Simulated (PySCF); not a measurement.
PySCF input:

```python
from pyscf import gto, scf, dft

mol = gto.M(
    atom='''
    Cs   -0.00000000   -0.00000000   -0.35080573
    F     0.00000000    0.00000000    2.14381277
    ''',
    basis='def2-tzvpd',
    ecp='def2-tzvp',
    charge=-1,
    spin=1,
    symmetry='C2v',
    verbose=4,
)

mf = scf.UHF(mol).density_fit(auxbasis='def2-universal-jkfit')
mf.conv_tol = 1e-9
mf.max_cycle = 100
mf.max_memory = 1500
mf.kernel()
if not mf.converged:
    mf = mf.newton()
    mf.kernel(mf.make_rdm1())
mf.analyze()
```

Question: Predict the final energy.

Answer: -119.38701 Eh (HF/def2-TZVPD).
